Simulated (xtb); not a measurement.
Cl$_{4}$SW, charge +1, doublet, at a GFN2-xTB geometry (such geometries of metal compounds can be far from the true shape) (the multiplicity is a formal guess).

The xtb input:
```
$ xtb mol.xyz --gfn 2 --chrg 1 --uhf 1 --json

# file mol.xyz
6

W      0.00110670    -0.00047700     0.00117363
S      1.53966532    -0.66360810     1.63277594
Cl    -1.46446458     0.63119598    -1.55302746
Cl     0.32912794     2.09336427     0.54810743
Cl     1.24014675    -0.93553112    -1.54199173
Cl    -1.55872427    -1.16238046     1.00507275
```

Task: What does this run give for the partial charges in atom order, total energy?

Result: 
```yaml
partial_charges_in_atom_order: W1 0.63, S2 0.06, Cl3 -0.03, Cl4 0.11, Cl5 0.11, Cl6 0.11
total_energy: -23.620921 Ha
```
